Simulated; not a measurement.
Name a neutral molecule of C, Si and H with LUMO energy (PBE/def2-TZVPP) between -0.75 and -0.45 eV and LUMO energy (ωB97M-V/def2-TZVPP) between 1.55 and 1.85 eV (PBE0-D4/def2-TZVP geometry).

`[SiH3]C1C[SiH2]C1` (-0.57 eV, 1.81 eV); `C1C[SiH2][SiH2]1` (-0.75 eV, 1.65 eV); `C#CC([SiH3])[SiH3]` (-0.71 eV, 1.68 eV); `[SiH3]CC1C[SiH2]1` (-0.66 eV, 1.78 eV); `C1C[SiH2][SiH2]C1` (-0.64 eV, 1.71 eV). Other molecules can fit too; these were computed, each in one conformer that needn't be the lowest.

Wall times of runs on species here: PBE0-D4/def2-TZVP vibrational analysis (3 runs), 2.7 to 6 min each. They ran on 4 threads of various AMD EPYC, Arm Neoverse and Intel Xeon processors. Shared hosts; development build.
